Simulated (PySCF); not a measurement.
## How the barrier moves along a series

Insertion of a divalent centre (a silylene, a carbene or their kin): in every member these bonds form or tighten: H–Si, O–Si; these break or loosen: H–O. Only the spectator groups change.

Gas-phase electronic energies, without zero-point energy, by CCSD(T) at an estimated basis limit (MP2 extrapolated from triple and quadruple zeta, plus CCSD(T) − MP2 in triple zeta); PySCF 2.14 with density fitting (its default auxiliary sets; JK sets also for MP2 and CCSD(T)), def2-TZVPP and QZVPP, frozen cores, on PBE0-D4/def2-TZVP structures. Extrapolation: Hartree–Fock as exp(−7.88 √X), correlation as X^−2.97. All energies, in eV, count from the separated reactants, without counterpoise correction; the start and end structures are the complexes reached by relaxing down from the saddle, and deeper ones may exist. Brackets give SMILES, or, where every atom is bracketed, only which atoms are joined. Steps whose reference was doubtful or whose search ended elsewhere are left out.

| reactants | products | start structure | saddle | end structure | saddle by PBE-D4/TZ |
| --- | --- | --- | --- | --- | --- |
| SiCl₂ + H₂O | SiH₂Cl₂O ([OH][SiH]([Cl])[Cl]) | -0.512 | 0.878 | -2.620 | 0.517 |
| SiH₂ + H₂O | SiH₄O ([OH][SiH3]) | -0.711 | 0.296 | -3.278 | -0.177 |
| SiH₄O ([OH][SiH3]) + SiF₂ | Si₂H₄OF₂ ([F][SiH]([F])[O][SiH3]) | -0.374 | ? | -2.958 | 0.498 |
| Si₂H₄ ([SiH][SiH3]) + H₂O | Si₂H₆O ([OH][SiH2][SiH3]) | -0.742 | 0.288 | -3.148 | -0.156 |
| SiHCl ([SiH][Cl]) + CH₄O ([CH3][OH]) | CH₅ClOSi ([CH3][O][SiH2][Cl]) | -0.855 | 0.361 | -3.118 | 0.003 |
| Si₂H₄ ([SiH][SiH3]) + CH₄O ([CH3][OH]) | CH₈OSi₂ ([CH3][O][SiH2][SiH3]) | -0.926 | 0.091 | -3.200 | -0.294 |

Task: Fit a straight line of the saddle against the PBE-D4 saddle to the 5 complete rows, and use it to predict the missing value.

Result: Means: x̄ = -0.021, ȳ = 0.383. Σ(x − x̄)(y − ȳ) = 0.3719 and Σ(x − x̄)² = 0.4071, so the slope is 0.914 (correlation 0.99). For x = 0.498: y = 0.383 + 0.914 × (0.498 − (-0.021)) = 0.857 eV. The calculation gives 0.809 eV, so the line misses by 0.048 eV.

Above its own start structure that saddle lies 1.184 eV.

Task: With the table complete, does the saddle's height follow the energy of the end structure?

Result: Yes: it rises by about 1.2 eV for each eV by which the end lies higher (correlation 0.87 over 6 members).

Task: How do the PBE-D4 saddles lie against the coupled-cluster estimate?

Result: All lower, by 0.311 to 0.473 eV.

Losses and insertions of silylenes and their heavier kin drive the gas-phase chemistry of silicon and germanium vapour deposition.

The T1 diagnostic stays at or below 0.016. The restricted Hartree–Fock reference is unstable towards an unrestricted one at one or more of these structures.

For scale, one of the runs: CCSD(T)/def2-TZVPP, 258 basis functions, launched by `OMP_NUM_THREADS=4 python run.py`. Hardware: 4 CPU threads of an Intel Xeon, shared host. Wall time 31 min; peak host memory 5.5 GiB.
